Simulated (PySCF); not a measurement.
# Electron correlation in S- (sulfur, charge -1)

[Ne] 3s2 3p5, 2P determinant. Computed with PySCF 2.14 in aug-cc-pCVTZ-DK with one added diffuse shell each of s, p, d, f type (9s8p6d4f, 91 functions), with scalar relativity by spin-free X2C-1e. Frozen: 1s2; 15 electrons correlated.

```json
{"level": "CCSD", "correlation energy (mhartree)": "-473.88"}
{"level": "(T)", "correlation energy (mhartree)": "-10.77"}
{"level": "CCSD(T)", "correlation energy (mhartree)": "-484.65"}
```

Diagnostics: T1 = 0.0078, D1 = 0.0291, largest double amplitude 0.031.

Cost of the coupled-cluster step: roughly 110 core-seconds, for 15 correlated electrons.
